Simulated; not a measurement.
The structure below was handed to an optimiser as a first guess. [H9Si4]+ (intended: bonds 9 H–Si, 3 Si–Si), torsions set: Si1-Si2-Si3-Si4 = 120 deg, Si2-Si3-Si4-H11 = 180 deg.

```xyz
13

Si     2.8375     1.1727    -0.0719
Si     0.6376     0.8538    -0.8450
Si    -0.5398    -1.1416    -0.2729
Si    -2.5173    -0.7587     0.9313
H      3.7816     0.0736     0.1657
H      3.6637     2.3245     0.3408
H      0.0451     2.1169    -0.3491
H      0.8925     1.1117    -2.2779
H     -0.6508    -1.8113    -1.5796
H      0.5233    -1.8997     0.4128
H     -3.1353    -2.0503     1.2157
H     -2.1342    -0.0896     2.1802
H     -3.4039     0.0982     0.1497
```
Charge +1, spin multiplicity 1.

Method: PBE/def2-TZVP, restricted.

After 35 energy evaluations the energy has fallen by 109.6 kJ/mol and it rearranges. Against the intended bonding: Newly counted as bonds: Si1–H10 (3.88 → 1.69 Å). The end point (C1): minimum.

Final geometry:
Distances (Å): Si1–Si2 2.326, Si1–H5 1.487, Si1–H6 1.488, Si1–H10 1.688, Si2–Si3 2.345, Si2–H7 1.485, Si2–H8 1.484, Si3–Si4 2.371, Si3–H9 1.494, Si3–H10 1.692, Si4–H11 1.488, Si4–H12 1.489, Si4–H13 1.490; angles (°): Si2–Si1–H5 121.4, Si2–Si1–H6 120.1, Si2–Si1–H10 92.9, H5–Si1–H6 116.7, H5–Si1–H10 96.5, H6–Si1–H10 94.1, Si1–Si2–Si3 70.0, Si1–Si2–H7 113.6, Si1–Si2–H8 114.9, Si3–Si2–H7 115.3, Si3–Si2–H8 114.8, H7–Si2–H8 118.8, Si2–Si3–Si4 126.4, Si2–Si3–H9 111.1, Si2–Si3–H10 92.1, Si4–Si3–H9 120.6, Si4–Si3–H10 98.1, H9–Si3–H10 93.4, Si3–Si4–H11 107.1, Si3–Si4–H12 105.5, Si3–Si4–H13 103.7, H11–Si4–H12 113.4, H11–Si4–H13 113.5, H12–Si4–H13 112.8, Si1–H10–Si3 104.8.

Another start of this set ends 7.33 kJ/mol lower at this level (bonds 10 H–Si, 3 Si–Si; C2). Bonds are judged by distance (1.2 times the sum of covalent radii, 1.32 for bridging hydrogen, 1.5 where pieces are held stiffly; atoms across a flat four-ring of two O, N, S or halogen bridges, and doubly bridged s-block atoms, are not joined).

The first relaxation and Hessian took roughly 6 core-minutes.
